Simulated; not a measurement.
Zn18+, configuration [He] 2s2 2p5 3s2 3p1 (not the ground configuration).

Calculated with a radial shooting solver on a logarithmic mesh with Libxc functionals: Dirac Kohn-Sham, PBE, spin-unpolarised, spherical densities, finite nucleus; open shells fill j = l - 1/2 first; Fermi nuclear charge, rms radius 3.9283 fm.

Energy parts (eV):
total: -43058.748
kinetic: 43991.845
electron-nucleus: -93996.723
Hartree: 8252.379
exchange-correlation: -1306.249

Orbitals (lengths in bohr, moments of r in powers of bohr; r(max) is where P^2 peaks):
| orbital | occ. | eigenvalue (eV) | <r^4> | r(max) | <r^2> | small-component weight |
|---|---|---|---|---|---|---|
| 1s1/2 | 2 | -10320.77 | 0.00002966 | 0.03290 | 0.003398 | 1.17e-02 |
| 2s1/2 | 2 | -1886.195 | 0.005586 | 0.1869 | 0.05724 | 2.35e-03 |
| 2p1/2 | 2 | -1761.921 | 0.003846 | 0.1476 | 0.04413 | 2.33e-03 |
| 2p3/2 | 3 | -1736.599 | 0.004058 | 0.1503 | 0.04548 | 2.29e-03 |
| 3s1/2 | 2 | -693.4897 | 0.1791 | 0.5209 | 0.3498 | 8.07e-04 |
| 3p1/2 | 1 | -652.2533 | 0.1695 | 0.5011 | 0.3341 | 7.80e-04 |
| 3p3/2 | 0 | -646.6078 | 0.1753 | 0.5061 | 0.3401 | 7.72e-04 |

The highest occupied level is 3p1/2 at -652.25 eV. Summed over all electrons, <r^2> = 1.380 bohr^2, which gives a Langevin (diamagnetic) susceptibility term of -1.09 x 10^-6 cm^3/mol. The density falls to 0.001 e/bohr^3 at r = 1.34 bohr. The electron density at the nucleus is 2.541e+04 e/bohr^3.

Timing: the calculation behind this took 0.06 s of wall time on one thread of Arm Neoverse V1. The host was shared, so the time is rough.
